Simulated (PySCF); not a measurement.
Identify the compound

Molecular formula: C7H6N2. Simulated spectra:

1H NMR (300 MHz, computed): δ 8.38 (d, 1H), 7.98 (d, 1H), 7.94 (m, 1H), 7.60 (m, 1H), 7.39 (m, 1H), 7.05 (m, 1H).

13C{1H} NMR (computed): δ 149.4 (C), 141.9 (CH), 128.6 (CH), 127.6 (CH), 125.6 (CH), 117.8 (CH), 113.6 (CH).

[PySCF: GIAO PBE0/pcSseg-1 shieldings; geometry: GFN2-xTB; no solvent; non-relativistic Hamiltonian; a single conformation]

Shifts are taken against calculated references (same method and geometry level): TMS for 1H, 13C.

**Question.** Which candidate is it?
A. CC#Cc1cncnc1
B. C=N[C@@H]1C=CC(C#N)=C1
C. C#Cc1cnncc1C
D. c1ccc2[nH]ncc2c1
E. N#CC1(C#N)CC12CC2
F. c1ccn2ccnc2c1

**Answer.** F. 

1. The formula gives 6 degrees of unsaturation (2 rings in the answer).
2. 7 carbon signals for 7 carbons: no two carbons are equivalent.
3. Carbon types of the structure: 1 × C, 6 × CH, which accounts for all hydrogens.
4. δC 149.4: ring-fusion aromatic carbon.
5. δC 141.9, 128.6, 113.6: aromatic CH next to a ring nitrogen.
6. δC 127.6, 125.6, 117.8: aromatic CH.
7. δH 8.38, 7.94, 7.60: hydrogen on an aromatic CH next to a ring nitrogen.
8. δH 7.98, 7.39, 7.05: hydrogen on an aromatic CH; aromatic region.

The others: C=N[C@@H]1C=CC(C#N)=C1 has carbons computed at 160.9, 157.3, 146.7, 143.6, 120.9, 120.4, 84.1, with a different DEPT pattern; c1ccc2[nH]ncc2c1 would give 5 signals for carbon-bound and other non-exchanging H, not 6; N#CC1(C#N)CC12CC2 would give 5 carbon signals, not 7; CC#Cc1cncnc1 would give 6 carbon signals, not 7; C#Cc1cnncc1C would give 4 signals for carbon-bound and other non-exchanging H, not 6.

Shifts are as computed. Against solution values, carbons near 30 ppm lie about +3 ppm off and those near 130 ppm about +5 ppm. Of 1211 compounds with measured shifts, 218 miss one by over three times the rms of a fit or turn the order of signals round; such compounds aren't used in these exercises. No couplings were computed; multiplicities are counted from neighbouring protons, with m where these are inequivalent, close in shift, in a saturated or five-membered ring or joined by F or P, and br s for small geminal =CH2 splittings.

Timing: 6 timed runs behind this (PBE0/pcSseg-1 NMR shielding; inputs of 15 atoms) needed 22 to 58 s of wall time each (median 36 s), on one thread of AMD EPYC 9R14 or Arm Neoverse N1 (where recorded). Some hosts were shared, so the times are rough.
